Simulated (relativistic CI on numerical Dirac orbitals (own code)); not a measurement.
Sensitivity of the levels of Es62+ to α and to the nuclear radius

Calculated at this level of theory: Dirac-Coulomb-Breit CI, KLI orbitals optimised for each configuration, derivatives by finite differences, unscaled Slater integrals, QED left out (own radial code, finite nucleus).

Configuration list (outside the closed core [Ar] 3d10): 4s²4p⁶4d, 4s²4p⁶4f, 4s²4p⁵4d², 4s²4p⁵4d4f, 4s4p⁶4d², 4s4p⁶4d4f. Double excitations out of closed p, d and f shells are left out; levels of such configurations are missing from the list, as are those of other unlisted configurations, and high levels can miss mixing partners.

With x = (α/α₀)² − 1 an excitation energy changes as ω = ω₀ + qx; K = 2q/ω₀ is the relative enhancement. Terms are leading LS components, so labels can repeat. The field-shift factor is F = δν/δ⟨r²⟩ for the transition from the lowest level.

Lowest level 4s²4p⁶4d ²D3/2.

```csv
Level,ω₀ (cm⁻¹),q (cm⁻¹),K,F (GHz/fm²)
4s²4p⁶4d ²D5/2,710914,740600,2.08,84.6
4s²4p⁵4d² ⁴D°3/2,2002650,162200,0.162,106
4s²4p⁵4d² ⁴D°1/2,2027343,183600,0.181,111
4s²4p⁵4d² ⁴F°5/2,2049539,168000,0.164,105
4s²4p⁵4d² ²G°7/2,2061785,159700,0.155,99.9
4s²4p⁵4d² ²P°3/2,2172551,175200,0.161,109
4s²4p⁵4d² ⁴D°5/2,2675220,898000,0.671,187
4s²4p⁵4d² ⁴G°9/2,2711343,897700,0.662,180
4s²4p⁵4d² ⁴F°7/2,2724157,903600,0.663,186
4s²4p⁵4d² ⁴D°3/2,2751146,907600,0.66,192
4s²4p⁵4d² ⁴P°5/2,2755613,904400,0.656,189
4s²4p⁵4d² ²H°11/2,2767656,898000,0.649,180
4s²4p⁵4d² ²G°7/2,2775488,897800,0.647,189
```

At this charge energies of transitions that change n are usually good to better than 1 %, and those within a shell (Δn = 0) to a few per cent.
